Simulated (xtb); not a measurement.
H$_{3}$AlCl$_{3}$N, charge +1, doublet, from a rough starting geometry (GFN-xTB shapes and energies of metal compounds can be far from the true ones) (a state made from the parent by changing its charge; the spin is typed, not shown lowest); GFN2-xTB run with xtb.

The xtb input:
```
$ xtb mol.xyz --gfn 2 --chrg 1 --uhf 1 --opt vtight --json

# file mol.xyz
8

Al    -0.03095268     0.74670075     0.77596274
Cl     1.97688181     1.24039861     0.93990490
Cl    -0.82467152    -0.43550581     2.27137411
Cl    -1.30734509     2.07754165    -0.10468945
N      0.07570800    -0.72726352    -0.72831347
H     -0.62282516    -0.58837422    -1.50064403
H     -0.15777247    -1.62545043    -0.37295704
H      0.97608234    -0.70218417    -1.22531757
```

The log (banner, timings and long lists left out):

```
   ID    Z sym.   atoms
    1   13 Al     1
    2   17 Cl     2-4
    3    7 N      5
    4    1 H      6-8

           -------------------------------------------------
          |                Calculation Setup                |
           -------------------------------------------------

           -------------------------------------------------
          |                 G F N 2 - x T B                 |
           -------------------------------------------------

          ...................................................
          :                      SETUP                      :
          :.................................................:
          :  # basis functions                  47          :
          :  # atomic orbitals                  43          :
          :  # shells                           17          :
          :  # electrons                        31          :
          :  max. iterations                   250          :
          :  Hamiltonian                  GFN2-xTB          :
          :  restarted?                      false          :
          :  GBSA solvation                  false          :
          :  PC potential                    false          :
          :  electronic temp.          300.0000000     K    :
          :  accuracy                    1.0000000          :
          :  -> integral cutoff          0.2500000E+02      :
          :  -> integral neglect         0.1000000E-07      :
          :  -> SCF convergence          0.1000000E-05 Eh   :
          :  -> wf. convergence          0.1000000E-03 e    :
          :  Broyden damping             0.4000000          :
          :  net charge                          1          :
          :  unpaired electrons                  1          :
          ...................................................

 iter      E             dE          RMSdq      gap      omega  full diag
   1    -18.8060004 -0.188060E+02  0.773E+00    7.11       0.0  T
   2    -18.9259789 -0.119979E+00  0.795E+00    6.99       1.0  T
   3    -18.9478714 -0.218924E-01  0.516E+00    7.19       1.0  T
   4    -18.8933132  0.545582E-01  0.396E+00    7.06       1.0  T
   5    -18.9568658 -0.635526E-01  0.119E+00    7.29       1.0  T
   6    -18.9565307  0.335095E-03  0.114E+00    7.36       1.0  T
   7    -18.9598542 -0.332349E-02  0.459E-01    7.37       1.0  T
   8    -18.9600563 -0.202106E-03  0.219E-01    7.33       1.0  T
   9    -18.9601845 -0.128196E-03  0.977E-02    7.37       1.0  T
  10    -18.9601875 -0.302994E-05  0.624E-02    7.36       1.0  T
  11    -18.9601908 -0.323627E-05  0.377E-02    7.36       1.0  T
  12    -18.9601933 -0.255699E-05  0.150E-02    7.36       2.4  T
  13    -18.9601936 -0.267873E-06  0.736E-03    7.36       4.8  T
  14    -18.9601938 -0.160458E-06  0.237E-03    7.36      14.9  T
  15    -18.9601938 -0.157110E-08  0.164E-03    7.36      21.6  T
  16    -18.9601938 -0.442532E-08  0.824E-04    7.36      42.9  T
  17    -18.9601938 -0.134483E-08  0.488E-04    7.36      72.5  T

   *** convergence criteria satisfied after 17 iterations ***

         :::::::::::::::::::::::::::::::::::::::::::::::::::::
         ::                     SUMMARY                     ::
         :::::::::::::::::::::::::::::::::::::::::::::::::::::
         :: total energy             -18.878266377706 Eh    ::
         :: gradient norm              0.053243273530 Eh/a0 ::
         :: HOMO-LUMO gap              7.362962408531 eV    ::
         ::.................................................::
         :: SCC energy               -18.960183828095 Eh    ::
         :: -> isotropic ES            0.136014898561 Eh    ::
         :: -> anisotropic ES         -0.013397318969 Eh    ::
         :: -> anisotropic XC         -0.002634410190 Eh    ::
         :: -> dispersion             -0.006059816530 Eh    ::
         :: repulsion energy           0.081917450389 Eh    ::
         :: add. restraining           0.000000000000 Eh    ::
[...]
 * total energy  :   -18.8828924 Eh     change       -0.2196894E-04 Eh
 * total energy  :   -18.8829187 Eh     change       -0.2627236E-04 Eh
 * total energy  :   -18.8829382 Eh     change       -0.1948679E-04 Eh
 * total energy  :   -18.8829529 Eh     change       -0.1474954E-04 Eh
 * total energy  :   -18.8829659 Eh     change       -0.1295700E-04 Eh
 * total energy  :   -18.8829782 Eh     change       -0.1237020E-04 Eh
 * total energy  :   -18.8829920 Eh     change       -0.1371883E-04 Eh
 * total energy  :   -18.8829986 Eh     change       -0.6653222E-05 Eh
 * total energy  :   -18.8830027 Eh     change       -0.4123597E-05 Eh
 * total energy  :   -18.8830059 Eh     change       -0.3127508E-05 Eh
 * total energy  :   -18.8830061 Eh     change       -0.2450828E-06 Eh
 * total energy  :   -18.8830062 Eh     change       -0.4594219E-07 Eh
   *** GEOMETRY OPTIMIZATION CONVERGED AFTER 33 ITERATIONS ***
         :: total energy             -18.883006155371 Eh    ::
[...]
        13        2.0000           -0.6225577             -16.9407
        14        1.9716           -0.6148125             -16.7299
        15        1.9715           -0.6148098             -16.7298
        16        1.0570           -0.6087913             -16.5661 (HOMO)
        17                         -0.3126996              -8.5090 (LUMO)
        18                         -0.2788723              -7.5885
        19                         -0.2459523              -6.6927
        20                         -0.2459355              -6.6922
        21                         -0.1951328              -5.3098
        22                         -0.1951175              -5.3094
        23                         -0.1696751              -4.6171
        24                         -0.1649684              -4.4890
        25                         -0.1649661              -4.4890
        26                         -0.1621777              -4.4131
        27                         -0.1615825              -4.3969
       ...                                ...                  ...
        43                          0.9837212              26.7684
      -------------------------------------------------------------
                  HL-Gap            0.2960917 Eh            8.0571 eV
             Fermi-level           -0.5361016 Eh          -14.5881 eV

     #   Z          covCN         q      C6AA      α(0)
     1  13 Al       3.055     0.286    95.219    19.885
     2  17 Cl       0.769     0.073    96.856    15.054
     3  17 Cl       0.769     0.073    96.858    15.055
     4  17 Cl       0.769     0.073    96.855    15.054
     5   7 N        3.327    -0.286    27.349     7.767
     6   1 H        0.859     0.260     0.847     1.442
     7   1 H        0.859     0.260     0.847     1.442
     8   1 H        0.859     0.260     0.847     1.442

 Mol. C6AA /au·bohr⁶  :       2196.359489
 Mol. C8AA /au·bohr⁸  :     100461.752780
 Mol. α(0) /au        :         77.140320

Wiberg/Mayer (AO) data.
largest (>0.10) Wiberg bond orders for each atom

 ---------------------------------------------------------------------------
     #   Z sym  total        # sym  WBO       # sym  WBO       # sym  WBO
 ---------------------------------------------------------------------------
     1  13 Al   4.222 --     2 Cl   1.166     3 Cl   1.166     4 Cl   1.166
                             5 N    0.656
     2  17 Cl   1.579 --     1 Al   1.166     4 Cl   0.187     3 Cl   0.187
     3  17 Cl   1.579 --     1 Al   1.166     4 Cl   0.187     2 Cl   0.187
     4  17 Cl   1.579 --     1 Al   1.166     2 Cl   0.187     3 Cl   0.187
     5   7 N    3.470 --     8 H    0.903     6 H    0.903     7 H    0.903
                             1 Al   0.656
     6   1 H    0.933 --     5 N    0.903
     7   1 H    0.933 --     5 N    0.903
     8   1 H    0.933 --     5 N    0.903
 ---------------------------------------------------------------------------

Topologies differ in total number of bonds
Writing topology from bond orders to xtbtopo.mol

molecular dipole:
                 x           y           z       tot (Debye)
 q only:        0.040      -0.280      -0.281
   full:        0.026      -0.085      -0.074       0.294
molecular quadrupole (traceless):
                xx          xy          yy          xz          yz          zz
 q only:       -2.255      -0.239       0.932      -0.253       3.396       1.323
  q+dip:       -2.660      -0.274       1.094      -0.291       4.003       1.565
   full:       -2.861      -0.295       1.176      -0.312       4.306       1.685

optimized geometry written to: xtbopt.xyz

           -------------------------------------------------
          | TOTAL ENERGY              -18.883006155371 Eh   |
          | GRADIENT NORM               0.000052209083 Eh/α |
          | HOMO-LUMO GAP               8.057065248412 eV   |
           -------------------------------------------------

normal termination of xtb
```
